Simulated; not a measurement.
Two members of one family (Series CuX(NH3)), computed with an electronic-structure code in the gas phase. The two geometries come from different levels. A negative affinity means that the extra electron isn't bound at that geometry and level; within about 0.2 eV of zero the sign isn't settled. Binding counts from free atoms in the multiplicity of their measured ground term, without zero-point energy. Names give formal oxidation states. A dash marks a value that wasn't run or was left out as unsound. The structures are stationary points that may keep the symmetry of their start. Remarks come from the PBE and PBE0 runs and from stability tests at other levels; not every state was tested. A HOMO above zero means that the electron is unbound at that level and held by the basis, or that self-interaction error raises the level; the energy of removing that electron tells which.

First: Cu(NH3)(NH2) (singlet, charge 0, r2SCAN-D4/def2-TZVP geometry).

```csv
atom,x (Å),y (Å),z (Å)
Cu1,0.114,0.228,-0.210
N2,-0.837,-0.985,0.952
H3,-0.211,-1.658,1.387
H4,-1.542,-1.511,0.439
H5,-1.314,-0.483,1.696
N6,0.858,1.435,-1.337
H7,1.385,0.967,-2.074
H8,1.547,2.007,-0.853
```

```json
{"level": "PBE-D4/def2-TZVPD", "HOMO (eV)": "-3.90", "LUMO (eV)": "-1.50", "gap (eV)": "2.39", "vertical EA (eV)": "-0.27", "binding per atom (eV)": "3.20"}
{"level": "r2SCAN-D4/def2-TZVP", "HOMO (eV)": "-3.79", "LUMO (eV)": "-0.61", "gap (eV)": "3.18", "vertical EA (eV)": "–", "binding per atom (eV)": "3.10"}
{"level": "r2SCAN-D4/def2-TZVPD", "HOMO (eV)": "-4.01", "LUMO (eV)": "-0.90", "gap (eV)": "3.10", "vertical EA (eV)": "-0.34", "binding per atom (eV)": "3.12"}
{"level": "r2SCANh-D4/def2-TZVP", "HOMO (eV)": "-4.29", "LUMO (eV)": "-0.37", "gap (eV)": "3.92", "vertical EA (eV)": "–", "binding per atom (eV)": "3.06"}
{"level": "PBE0-D4/def2-SVP", "HOMO (eV)": "-4.33", "LUMO (eV)": "-0.10", "gap (eV)": "4.23", "vertical EA (eV)": "–", "binding per atom (eV)": "3.09"}
```

Metal–donor distances: 2 × N 1.81 to 1.93 Å. Remarks: HOMO above zero (-1 doublet).

Second: Cu(NH3)(NCS) (singlet, charge 0, PBE-D4/def2-SVP geometry).

```tsv
atom	x (Å)	y (Å)	z (Å)
Cu1	-0.0372	-0.0050	0.0493
N2	-1.1783	-0.1149	1.5934
H3	-1.9179	0.6043	1.5901
H4	-0.6596	0.0068	2.4772
H5	-1.6600	-1.0257	1.6633
N6	1.0227	0.0988	-1.3845
C7	1.7370	0.1705	-2.3486
S8	2.6933	0.2653	-3.6404
```

Question: Estimate the same table for the second.

Answer: 
```tsv
level	HOMO (eV)	LUMO (eV)	gap (eV)	vertical EA (eV)	binding per atom (eV)
PBE-D4/def2-TZVPD	-4.69	-2.23	2.46	0.44	3.95
r2SCAN-D4/def2-TZVP	-4.76	-1.43	3.33	–	3.79
r2SCAN-D4/def2-TZVPD	-4.86	-1.62	3.23	0.37	3.79
r2SCANh-D4/def2-TZVP	-5.17	-1.16	4.01	–	3.73
PBE0-D4/def2-SVP	-5.33	-0.85	4.47	–	3.82
```

Metal–donor distances: 2 × N 1.79 to 1.92 Å. Remarks: HOMO above zero (-1 doublet).

Timing: 22 timed runs behind this (inputs of 8 atoms) needed 0.85 s to 2.3 min of wall time each (median 5.1 s), on 2 to 4 threads of AMD EPYC 7R13 or Arm Neoverse V1. Among them: PBE0-D4/def2-SVP single point (2 runs), 0.85 to 2.3 s each on 2 to 4 threads; PBE-D4/def2-TZVPD single point (4 runs), 1.3 to 8 s each on 2 to 4 threads; r2SCANh-D4/def2-TZVP single point (2 runs), 2.3 to 7 s each on 2 to 4 threads; r2SCAN-D4/def2-TZVP single point (6 runs), 2.3 s to 2.3 min each on 2 to 4 threads; r2SCAN-D4/def2-TZVP relaxation, 11 s on 4 threads; PBE-D4/def2-SVP relaxation, 12 s on 2 threads. Launch command of the longest: `dft run in.yaml --threads 2 --pin off --events-out ev --progress --plain --max-ram 32768MiB --backend cpu`. Each time covers all that its run computed. The hosts were shared, so the times are rough. The program was a development build.
